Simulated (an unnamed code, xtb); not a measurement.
One start, two levels: [Cl4HSi2]+ (intended: bonds 4 Cl–Si, 1 H–Si, 1 Si–Si), every atom displaced at random, sigma 0.30 A.

```xyz
7

Cl     1.7333     0.9767    -2.6423
Si     0.4469     1.1303    -0.5435
Cl    -1.5317     2.6289    -1.1651
Si    -0.1948    -1.1160     0.4251
Cl     1.1832    -0.7824     2.1480
Cl    -2.0652    -0.5685     1.5248
H      0.4283    -2.2690     0.2530
```
Charge +1, spin multiplicity 1.

With GFN2-xTB in xtb 6.7.1 the first stationary point (very flat minimum (lowest mode 3 cm⁻¹; its symmetry is not resolved)) lies 102.2 kcal/mol below the start; the intended bonds are there; point group C1.

Problem. What does PBE0/def2-TZVP, restricted (unnamed code) give from the same start?

Solution. The same connectivity: the first stationary point (very flat minimum (lowest mode 7 cm⁻¹; its symmetry is not resolved)) lies 137.6 kcal/mol below the start; the intended bonds are there; point group C1.
Bond lengths (Å): Cl1–Si2 1.974, Si2–Cl3 1.972, Si2–Si4 2.400, Si4–Cl5 2.009, Si4–Cl6 2.002, Si4–H7 1.471; angles (°): Cl1–Si2–Cl3 115.4, Cl1–Si2–Si4 123.5, Cl3–Si2–Si4 121.0, Si2–Si4–Cl5 100.7, Si2–Si4–Cl6 104.3, Si2–Si4–H7 107.1, Cl5–Si4–Cl6 115.0, Cl5–Si4–H7 113.7, Cl6–Si4–H7 114.2.  Bonds are judged by distance (1.2 times the sum of covalent radii, 1.32 for bridging hydrogen, 1.5 where pieces are held stiffly; atoms across a flat four-ring of two O, N, S or halogen bridges, and doubly bridged s-block atoms, are not joined).
